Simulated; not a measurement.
All-electron atom: Pa3.375+ in [Hg] 5f2 6p(1/2: 2, 3/2: 3.625) (fractional occupations, a model configuration). All-electron calculation, Dirac Kohn-Sham, PBE, spin-unpolarised, spherical densities, finite nucleus; open shells fill j = l - 1/2 first; Fermi nuclear charge, rms radius 5.6995 fm. Program: a radial shooting solver on a logarithmic mesh with Libxc functionals.

Normalised radial functions P(r) = r R(r) (large component), r in bohr:

```
   r/bohr * 6s1/2, o 5f5/2, + 5f7/2 (the largest magnitude, 0.944, reaches the edge; | marks zero, & curves that meet)
 0.001001                             & *
 0.001335                             & *
 0.001795                             &  *
 0.002414                             &  *
 0.003245                             &  *
 0.004363                             &   *
 0.005819                             &   *
 0.007824                             &  *
  0.01052                             & *
  0.01414                             &*
  0.01901                           * &
  0.02536                         *   &
   0.0341                        *    &
  0.04584                        *    |&
  0.06163                            *|&
   0.0822                             |  & *
   0.1105                             |    &  *
   0.1486                             |  *    &
   0.1998                       *     |          &
   0.2686                  *          |           &
   0.3582                            *|      &
   0.4816                          o+ |            *
   0.6475              o+             |            *
   0.8706      o+              *      |
     1.17    &                        |
    1.561  *     &                    |
    2.099             *&              |
    2.822                     &  *    |
    3.794                          & *|
    5.101                            &*
```

6s1/2: eigenvalue -71.858 eV, 5 radial nodes at r = 0.0157, 0.0645, 0.166, 0.366, 0.799 bohr, <r> = 1.50 bohr, 90 % of the charge inside 2.13 bohr. 5f5/2: eigenvalue -28.837 eV, 1 radial node at r = 0.446 bohr, <r> = 1.45 bohr, 90 % of the charge inside 2.31 bohr. 5f7/2 (empty): eigenvalue -28.066 eV, 1 radial node at r = 0.453 bohr, <r> = 1.48 bohr, 90 % of the charge inside 2.37 bohr.

Time and hardware: the calculation behind this took 0.26 s of wall time on one thread (processor not recorded).
